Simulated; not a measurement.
Consider the cleavage of the Si–Zn bond: `C[SiH](F)[ZnH]` + `BBO` → `BBO[SiH](C)F` + `[ZnH2]`.

Gas-phase electronic energies from the program, PBE0-D4/def2-TZVP geometries. CBS: MP2 limit from def2 TZ/QZ plus the TZ coupled-cluster correction, frozen cores. DFT in def2-TZVPP. Scalar relativity is left out up to krypton. Each species was taken in one conformer, which may not be the lowest.

CCSD(T)/CBS gives -25.3 kcal/mol.

Q: Another level gave -19.1 kcal/mol. Which?
A. ωB97X-V/def2-TZVPP
B. HF/def2-TZVPP
C. PBE/def2-TZVPP
D. MP2/def2-TZVPP

A: C. PBE -19.1, HF/def2-TZVPP -30.3, MP2/def2-TZVPP -27.2, ωB97X-V -25.2 kcal/mol.

Largest T1 diagnostic among the species: 0.016.

From PBE to PBE0 (25 % exact exchange), in def2-TZVPP and without D4, ΔE moves by −2.3 kcal/mol. In def2-TZVPP, CCSD(T) changes the Hartree–Fock value by +4.0 kcal/mol (the triples alone add +0.5 kcal/mol) and MP2 changes it by +3.1 kcal/mol. The D4 term adds −1.1 kcal/mol with B3LYP and −0.6 kcal/mol with PBE0; it sums over pairs of atoms, weighted by their polarisabilities, and B3LYP, whose exchange is more repulsive, gets the larger term.

B3LYP here is the variant with VWN-RPA as its local correlation; programs differ in this.

CCSD(T)/CBS has its own doubt, a few kJ/mol, so smaller differences from it don't rank the levels.

Wall-clock times of runs on species here (3 to 13 atoms): PBE0-D4/def2-TZVPP single point (4 runs), 0.75 to 4.1 s each; CCSD(T)/def2-TZVPP single point (2 runs), 12 s to 18 min each. They ran on 2 to 4 threads of Arm Neoverse V1 or Arm Neoverse V2 (where recorded). Some hosts were shared, so the times are rough. The program was a development build.
